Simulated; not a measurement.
Program: an electronic-structure code.

Input:

```yaml
crystal:
  periodic: [false, false, false]
  atoms:
    - { symbol: C, position_ang: [-1.293899, 1.025858, 1.080416] }
    - { symbol: O, position_ang: [0.009942, 1.537674, 0.784946] }
    - { symbol: C, position_ang: [1.066325, 0.612226, 1.169864] }
    - { symbol: Al, position_ang: [1.293971, -0.896425, -0.132718] }
    - { symbol: Si, position_ang: [-0.160291, -1.099529, -2.101218] }
    - { symbol: H, position_ang: [-2.012761, 1.764958, 0.72593] }
    - { symbol: H, position_ang: [-1.42818, 0.870827, 2.161344] }
    - { symbol: H, position_ang: [-1.482059, 0.069434, 0.564087] }
    - { symbol: H, position_ang: [0.933942, 0.286087, 2.216349] }
    - { symbol: H, position_ang: [1.991268, 1.206095, 1.151647] }
    - { symbol: H, position_ang: [2.529902, -1.917251, 0.082041] }
    - { symbol: H, position_ang: [-0.847637, -2.445014, -2.136521] }
    - { symbol: H, position_ang: [0.627158, -0.99296, -3.385445] }
    - { symbol: H, position_ang: [-1.240582, -0.051081, -2.151622] }
basis:
  gaussian: { orbitals: "6-31G" }
hamiltonian:
  xc: pbe0
  dispersion: d4
neb:
  order_check: false
  images: 7
  f_tol: 0.05
  max_iterations: 8
  final_atoms:
    - { symbol: C, position_ang: [-1.18475983, 1.64575553, 1.35264143] }
    - { symbol: O, position_ang: [-0.51618453, 0.70592825, 0.49295628] }
    - { symbol: C, position_ang: [0.66823354, 0.1136757, 1.09031701] }
    - { symbol: Al, position_ang: [1.3715665, -1.13572017, -0.29273406] }
    - { symbol: Si, position_ang: [0.03143439, -1.3673377, -2.3279807] }
    - { symbol: H, position_ang: [-2.05037942, 2.01351468, 0.80028528] }
    - { symbol: H, position_ang: [-0.52714304, 2.48892138, 1.60877851] }
    - { symbol: H, position_ang: [-1.5197342, 1.16517405, 2.28313432] }
    - { symbol: H, position_ang: [0.4125998, -0.40871092, 2.0307783] }
    - { symbol: H, position_ang: [1.40300425, 0.89406114, 1.35979871] }
    - { symbol: H, position_ang: [2.75735951, -1.91853366, -0.00776025] }
    - { symbol: H, position_ang: [0.59105861, -2.36754056, -3.31064812] }
    - { symbol: H, position_ang: [-0.07775097, -0.04975516, -3.05357765] }
    - { symbol: H, position_ang: [-1.3722056, -1.80853356, -1.99688907] }
  initial_path: idpp
  relax_end_points: true
```

Command:

```bash
$ dft run input.yaml --threads 1 --pin off --max-ram 2048MiB --backend cpu --events-out ev --progress --plain --runs-dir out
```

Question: What does the program answer?

Answer: The program refused the input.

```
Error: invalid value for `basis.gaussian`: such a run doesn't read neb.relax_end_points; remove what it names
```

Run time: the PBE0-D4/6-31G path search behind this (14 atoms in its input) lasted 0.02 s of wall time on one thread of AMD EPYC 9R45 (Zen 5). The host was shared, and the program was a development build.
